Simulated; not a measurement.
Values are calculated unless marked as measured or tabulated.
The seaborgium ion Sg+, 105 electrons, occupied as [Rn] 5f14 6d3 7s1 7p1 (not the ground configuration). Code: a radial shooting solver on a logarithmic mesh with Libxc functionals. Model: Dirac Kohn-Sham, PBE, spin-unpolarised, spherical densities, point nucleus; open shells fill j = l - 1/2 first.

Spin-orbit splittings of the eigenvalues, e(l+1/2) - e(l-1/2), with zeta = 2 splitting/(2l+1) and mean radii in bohr:

\begin{tabular}{lrrrrr}
shell & occ. & splitting (eV) & zeta (eV) & <r> j=l-1/2 & <r> j=l+1/2 \\ \hline
2p & 6 & 7996 & 5331 & 0.03519 & 0.04757 \\
3p & 6 & 1910 & 1273 & 0.1092 & 0.1313 \\
3d & 10 & 346.7 & 138.7 & 0.1122 & 0.1184 \\
4p & 6 & 531.8 & 354.6 & 0.2487 & 0.2898 \\
4d & 10 & 90.26 & 36.10 & 0.2821 & 0.2934 \\
4f & 14 & 25.90 & 7.399 & 0.2738 & 0.2791 \\
5p & 6 & 144.9 & 96.61 & 0.5179 & 0.6019 \\
5d & 10 & 20.96 & 8.385 & 0.6471 & 0.6742 \\
5f & 14 & 3.696 & 1.056 & 0.8529 & 0.8769 \\
6p & 6 & 25.23 & 16.82 & 1.181 & 1.439 \\
6d & 3 & 1.597 & 0.6388 & 2.073 & 2.224 \\
7p & 1 & 2.333 & 1.555 & 3.402 & 4.159 \\
\end{tabular}

Run time: the calculation behind this took 0.27 s on one thread (processor not recorded).
